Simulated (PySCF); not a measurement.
## Computed NMR parameters against published values

Molfile (atoms numbered from 1):
```
C4H9NO2
     RDKit          3D

 16 15  0  0  0  0  0  0  0  0999 V2000
   -1.6794    0.5255    0.5851 C   0  0  0  0  0  0  0  0  0  0  0  0
   -0.8388   -0.7377    0.4345 C   0  0  0  0  0  0  0  0  0  0  0  0
    0.0653   -0.7210   -0.7998 C   0  0  0  0  0  0  0  0  0  0  0  0
    1.0607    0.4401   -0.8055 C   0  0  0  0  0  0  0  0  0  0  0  0
    1.9374    0.3525    0.3765 N   0  0  0  0  0  0  0  0  0  0  0  0
    1.9125    1.2739    1.1560 O   0  0  0  0  0  0  0  0  0  0  0  0
    2.6200   -0.6365    0.4847 O   0  0  0  0  0  0  0  0  0  0  0  0
   -2.2149    0.7424   -0.3369 H   0  0  0  0  0  0  0  0  0  0  0  0
   -1.0639    1.3828    0.8453 H   0  0  0  0  0  0  0  0  0  0  0  0
   -2.4085    0.3917    1.3797 H   0  0  0  0  0  0  0  0  0  0  0  0
   -0.2329   -0.8788    1.3320 H   0  0  0  0  0  0  0  0  0  0  0  0
   -1.5016   -1.6014    0.3515 H   0  0  0  0  0  0  0  0  0  0  0  0
    0.6272   -1.6560   -0.8444 H   0  0  0  0  0  0  0  0  0  0  0  0
   -0.5458   -0.6472   -1.7009 H   0  0  0  0  0  0  0  0  0  0  0  0
    0.5586    1.4072   -0.7778 H   0  0  0  0  0  0  0  0  0  0  0  0
    1.6966    0.3717   -1.6914 H   0  0  0  0  0  0  0  0  0  0  0  0
  1  2  1  0
  2  3  1  0
  3  4  1  0
  4  5  1  0
  5  6  2  0
  5  7  1  0
  1  8  1  0
  1  9  1  0
  1 10  1  0
  2 11  1  0
  2 12  1  0
  3 13  1  0
  3 14  1  0
  4 15  1  0
  4 16  1  0
M  CHG  2   5   1   7  -1
M  END
```

What is known from experiment: δ $^{1}$H H15/H16 4.47; H13/H14 2.07; H11/H12 1.50; H8/H9/H10 1.07 ppm (measured; solution, not stated per compound (mostly CDCl3 or CCl4); Pretsch, Buehlmann, Badertscher, Structure Determination of Organic Compounds, 4th ed. (2009)).

Gas phase, no relativistic terms, one computed conformer, one averaged value for each set of equivalent atoms. GIAO PBE0/pcSseg-1 shieldings; structure optimised with GFN2-xTB; PySCF 2.14.0 with density-fitted response routines.

**Question.** What does the calculation give, and how does it compare?

**Answer.** 
Reference values: measured (solution, not stated per compound (mostly CDCl3 or CCl4); Pretsch, Buehlmann, Badertscher, Structure Determination of Organic Compounds, 4th ed. (2009)).
```csv
atoms,quantity,reference,computed,"computed, scaled"
H15/H16,δ $^{1}$H,4.47,4.43,4.27
H13/H14,δ $^{1}$H,2.07,2.05,2.03
H11/H12,δ $^{1}$H,1.50,1.47,1.48
H8/H9/H10,δ $^{1}$H,1.07,1.07,1.10
```

Computed shifts are σ(ref) − σ with the named reference compound (TMS for H and C) calculated as an isolated molecule at the same level. The measured values may be among those fitted. Empirical linear scaling, fitted to shifts measured mostly in CDCl3 for H and C (δ vs TMS): $^{1}$H (scatter 0.17 ppm rms, 0.18 ppm with the 4 outliers that the fit left out). Occasional misses reach two or three times the rms, and more in compound classes unlike the fitted ones.

**Question.** How far are the unscaled $^{1}$H shifts from the references?

**Answer.** Mean signed difference -0.02 ppm, mean absolute 0.02 ppm over 4 comparisons; the largest is -0.04 ppm at H15/H16 (hydrogen on an sp3 CH2 bonded to N).

The protons averaged at δ 2.05 differ by 1.2 ppm in this conformer, so that average is uncertain.

Timing: the PBE0/pcSseg-1 NMR shielding run behind this (16 atoms in its input) needed 20 s of wall time on one thread (processor not recorded).
